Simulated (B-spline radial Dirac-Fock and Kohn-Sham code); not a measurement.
**Form factor and incoherent scattering function of Ra³⁹⁺**

System: Ra³⁹⁺, [Kr] 4d10 4f3.

These are calculated numbers from a B-spline atomic structure program; the model is relativistic Hartree-Fock (Dirac-Fock) wave functions, averaged over the configuration. f₀ is the Fourier transform of the spherical electron density, S the Waller-Hartree incoherent function, and s = sin θ/λ. The electron scattering factor follows from the Mott-Bethe formula f_e = 0.023934 Å⁻¹·(Z − f₀)/s².

```tsv
s (Å⁻¹)	f₀	S	f_e (Å)
0	49.000	0.000	–
0.06	48.912	0.068	259.867
0.08	48.845	0.120	146.429
0.1	48.758	0.187	93.923
0.12	48.651	0.269	65.401
0.15	48.457	0.419	42.063
0.18	48.221	0.600	29.385
0.22	47.843	0.888	19.858
0.27	47.274	1.319	13.371
0.33	46.456	1.931	9.131
0.4	45.333	2.759	6.382
0.49	43.657	3.968	4.420
0.6	41.330	5.600	3.103
0.74	38.083	7.800	2.182
0.91	33.996	10.483	1.561
1.11	29.400	13.482	1.138
1.37	24.310	17.026	0.812
1.67	19.999	20.660	0.584
2.05	16.553	24.641	0.407
2.52	13.953	28.610	0.279
3.08	11.529	32.133	0.193
3.78	8.833	35.320	0.133
4.64	6.502	38.184	0.091
```

f₀ starts at the number of electrons, 49, and has fallen to half at s ≈ 1.36 Å⁻¹. The sum of ⟨r²⟩ over the electrons is 3.303 bohr². For an ion f_e diverges as s goes to zero, because of the net charge.
